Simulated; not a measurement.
Reactions of `[NH2][SnH]1[NH][SiH2]1`.

Gas-phase electronic energies from the program, PBE0-D4/def2-TZVP geometries. CCSD(T)/CBS adds triple-zeta CCSD(T) − MP2 to the extrapolated MP2 energy (def2 sets, frozen cores). This one scheme is used for every species, atoms too. For atomizations the MP2-based limit and the directly extrapolated one differ by several kJ/mol either way, and by 10 to 25 for some Ge, Se and Sn compounds, so smaller differences from it don't rank the levels. Functionals use def2-TZVPP. No spin–orbit coupling; open shells (•) take unrestricted orbitals. Spin–orbit coupling would lower the free atoms: a little for Si; strongly for Sn. def2 core potentials past Kr. For Sn outer-core shells are correlated without core-valence functions, so the limit isn't a true one: a few kJ/mol of doubt a bond, and 10 to 20 or more in all where bonds break to atoms. One conformer a species, not always the lowest.

| reaction | PBE0-D4 (eV) | HF/CBS(def2) (eV) | PBE-D4 (eV) | ωB97X-V (eV) | CCSD(T)/CBS(def2) (eV) |
| --- | --- | --- | --- | --- | --- |
| `[NH2][SnH]1[NH][SiH2]1` + `C=CC(=C)O` → `[OH][SnH]1[NH][SiH2]1` + `C=CC(=C)N` | -0.40 | -0.35 | -0.43 | -0.38 | -0.41 |
| `[NH2][SnH]1[NH][SiH2]1` + H₂O → `[OH][SnH]1[NH][SiH2]1` + NH₃ | -0.27 | -0.31 | -0.32 | -0.30 | -0.27 |
| `[NH2][SnH]1[NH][SiH2]1` → 6 H• + 2 N• + Si• + Sn• | 30.18 | 19.63 | 30.90 | 30.80 | 30.71 |
| `[NH2][SnH]1[NH][SiH2]1` + CH₄ → `[CH3][SnH]1[NH][SiH2]1` + NH₃ | 0.17 | 0.26 | 0.19 | 0.22 | 0.18 |

Largest T1 diagnostic: 0.015, for `[OH][SnH]1[NH][SiH2]1`.

Wall-clock times of runs on species here (3 to 12 atoms): PBE0-D4/def2-TZVPP single point (8 runs), 0.2 to 3.1 s each; PBE0-D4/def2-TZVP vibrational analysis (6 runs), 0.8 s to 2.3 min each. They ran on 2 to 4 threads of various AMD EPYC and Arm Neoverse processors (where recorded). Some hosts were shared, so the times are rough. The program was a development build.
